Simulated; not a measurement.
`C[SiH](O)[SiH](O)O` → `C[SiH](O)O` + `O[SiH]`  (silylene formation by 1,1-elimination)

Isolated molecules relaxed with PBE0-D4/def2-TZVP; ΔE leaves out vibrations. CCSD(T)/CBS is the MP2 limit (def2-TZVPP, def2-QZVPP) plus CCSD(T) − MP2 in def2-TZVPP, frozen cores. This one scheme is used for every species. DFT in def2-TZVPP. B3LYP here is the variant with VWN-RPA as its local correlation; programs differ in this. One conformer a species, not always the lowest.

```
         level  ΔE (kcal/mol)
        PBE-D4           40.6
      B3LYP-D4           38.0
 HF/def2-TZVPP           34.0
MP2/def2-QZVPP           40.4
```

Task: What does CCSD(T)/CBS give? (Best estimate.)

Result: the program gave: +38.5 kcal/mol. The listed levels differ from it by 2.1, -0.5, -4.5, 1.9 kcal/mol.

Largest T1 diagnostic among the species: 0.016.

In def2-TZVPP, CCSD(T) changes the Hartree–Fock value by +2.8 kcal/mol (the triples alone add +0.7 kcal/mol) and MP2 changes it by +5.6 kcal/mol. The D4 term adds +4.1 kcal/mol with B3LYP and +2.3 kcal/mol with PBE0; it sums over pairs of atoms, weighted by their polarisabilities, and B3LYP, whose exchange is more repulsive, gets the larger term.

CCSD(T)/CBS has its own doubt, a few kJ/mol and more with outer-core shells, so smaller differences from it don't rank the levels.

Wall times of runs on species here (4 to 14 atoms): PBE0-D4/def2-TZVPP single point (3 runs), 0.3 to 2.7 s each on 2 to 4 threads, plus one NVIDIA H100 GPU for one of the runs; PBE0-D4/def2-TZVP vibrational analysis (2 runs), 6 s to 1.9 min each on 2 to 4 threads. They ran on AMD EPYC 7R13 or Arm Neoverse V2 (where recorded). Some hosts and some GPUs were shared with other jobs. The program was a development build.
